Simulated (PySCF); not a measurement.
**From computed data to an observable: chemical shift, span and skew from a shielding tensor**

CH5Ge2N, SMILES [CH]1=[N][GeH2][GeH2]1. Atoms are numbered in the order given.

```xyz
9

C     -1.5804    -0.4897     0.0000
N     -1.5456     0.7875     0.0000
Ge     0.3339     1.2111     0.0000
Ge     0.2902    -1.2563     0.0000
H     -2.5477    -1.0297     0.0000
H      0.7257     2.0149    -1.2602
H      0.7257     2.0149     1.2602
H      0.7136    -2.0642    -1.2525
H      0.7136    -2.0642     1.2525
```
Charge 0, spin multiplicity 1.

Geometry: B3LYP-D3(BJ)/def2-SVP. The structure was generated by enumeration, and PubChem lists no compound with its InChIKey, so it may never have been made.

GIAO shieldings from PBE0/pcSseg-1 (PySCF), non-relativistic, no solvent. The symmetric part of the tensor of N2 has the principal values -789.9, -212.2, 103.5 ppm. The same nucleus in NH3 has σ = 267.4 ppm at this level (PySCF, at its B3LYP-D3(BJ)/def2-TZVP geometry).

Question: Work out the isotropic shielding, the ¹⁵N shift against NH3, the span and the skew.

Answer: 
σ(iso) = (σ11 + σ22 + σ33)/3 = -299.5 ppm. δ = σ(ref) − σ(iso) = 267.4 − (-299.5) = 566.9 ppm.
Span Ω = σ33 − σ11 = 893.4 ppm. Skew κ = 3(σ(iso) − σ22)/Ω = -0.29. Tumbling in solution averages the tensor to δ; in a static solid the shielding alone would spread this spin-1/2 line over Ω.
